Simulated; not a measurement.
PBE against PBE0 for C3H10Ge (SMILES C[CH2][GeH2][CH3]), multiplicity 1. Each level is taken at its own relaxed geometries (where no basis is named, def2-TZVP; DFT functionals carry a dispersion term only where D3 is named).

The structure compared is the lowest at PBE0 among those that both levels reach and that pass the checks made (modes over 15 cm⁻¹, clear bonding, no singlet with degenerate open orbitals and, where defined, T1 under 0.022 for singlets or 0.03 for open shells and <S²> within 0.1 of the pure value). Its geometry at PBE0:

```xyz
14

C      1.0368     1.6843    -0.9968
C      0.8567     0.5821     0.0381
Ge    -0.8154    -0.4257    -0.1703
C     -0.9801    -1.8245     1.1873
H      1.9764     2.2245    -0.8499
H      0.2271     2.4173    -0.9464
H      1.0470     1.2814    -2.0132
H      1.6832    -0.1334    -0.0127
H      0.8689     0.9978     1.0503
H     -2.0111     0.5476    -0.0632
H     -0.8539    -1.0604    -1.5790
H     -1.9141    -2.3733     1.0600
H     -0.9699    -1.3874     2.1871
H     -0.1514    -2.5302     1.1088
```
Charge 0, spin multiplicity 1.

```tsv
quantity	PBE	PBE0	PBE − PBE0
C[CH2][GeH2][CH3] (C1) above C[CH2][GeH2][CH3] (Cs) [another conformation, C–C–Ge–C torsions 61° against 180°] (kcal/mol)	0.1	0.1	0.0
mean C–C bond (Å)	1.531	1.523	+0.008
mean C–Ge bond (Å)	1.976	1.960	+0.016
mean C–H bond (Å)	1.100	1.093	+0.007
mean Ge–H bond (Å)	1.556	1.546	+0.010
highest mode (cm⁻¹)	3073	3153	-80
harmonic zero-point energy (kcal/mol)	71.53	73.72	-2.18
```

Energy differences are electronic, without zero-point terms. The ab initio and DFT runs are restricted. Only some starts were tried; other isomers or loose complexes may lie lower. Modes are matched by rank, not by symmetry. 

PBE0 is itself an approximate functional, so these are differences between two approximations. Differences are taken before rounding.
Bonds are judged by distance (1.2 times the sum of covalent radii, 1.32 for bridging hydrogen, 1.5 where pieces are held stiffly; atoms across a flat four-ring of two O, N, S or halogen bridges, and doubly bridged s-block atoms, are not joined).
